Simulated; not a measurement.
An input meant for Cd2S2 (charge 0, singlet).

```yaml
crystal:
  periodic: [false, false, false]
  atoms:
    - {symbol: Cd, position_ang: [0.564962, 1.881585, -1.211527]}
    - {symbol: Cd, position_ang: [-0.566416, -1.881448, 1.211217]}
    - {symbol: S, position_ang: [0.152406, 0.589140, 0.986085]}
    - {symbol: S, position_ang: [-0.150952, -0.589277, -0.985764]}
basis:
  gaussian: {orbitals: def2-TZVP, fitting: {mean_field: def2-universal-jkfit}}
hamiltonian: {xc: {name: M06-2X}}
scf: {omitted_lower_state_checks: [starts]}
output: {forces: true}
```

```sh
$ dft run in.yaml --threads 2 --pin off --events-out ev --progress --plain --max-ram 4352MiB
```

Output, abridged:

```
Error: YAML parse error: error: line 10 column 19: hamiltonian.xc: no functional is named "M06-2X"; the names, which are not case-sensitive, are SVWN5, SPW92, PBE, PBE0, PBEsol, revPBE, revPBE0, RPBE, rPW86-PBE, HSE06, wPBEh, LC-wPBE, HISS, HF, BLYP, B3LYP, B3LYP5, BHLYP, CAM-B3LYP, r2SCAN, r2SCANh, r2SCAN0, r2SCAN50, B97, wB97, wB97X, wB97X-V, B97M-V, wB97M-V, B2PLYP, B2GP-PLYP, PBE0-DH, PBE-QIDH
 8 | basis:
 9 |   gaussian: {orbitals: def2-TZVP, fitting: {mean_field: def2-universal-jkfit}}
10 | hamiltonian: {xc: {name: M06-2X}}
11 | scf: {omitted_lower_state_checks: [starts]}
12 | output: {forces: true}
```

(1) What is wrong with this run?

Results:

(1) The method's name isn't one that the program takes here. The input was rejected before any iteration.

The calculation behind this (4 atoms in its input) lasted 0.05 s of wall time on 2 threads of Arm Neoverse V1. The host was shared, so the time is rough. The program was a development build.
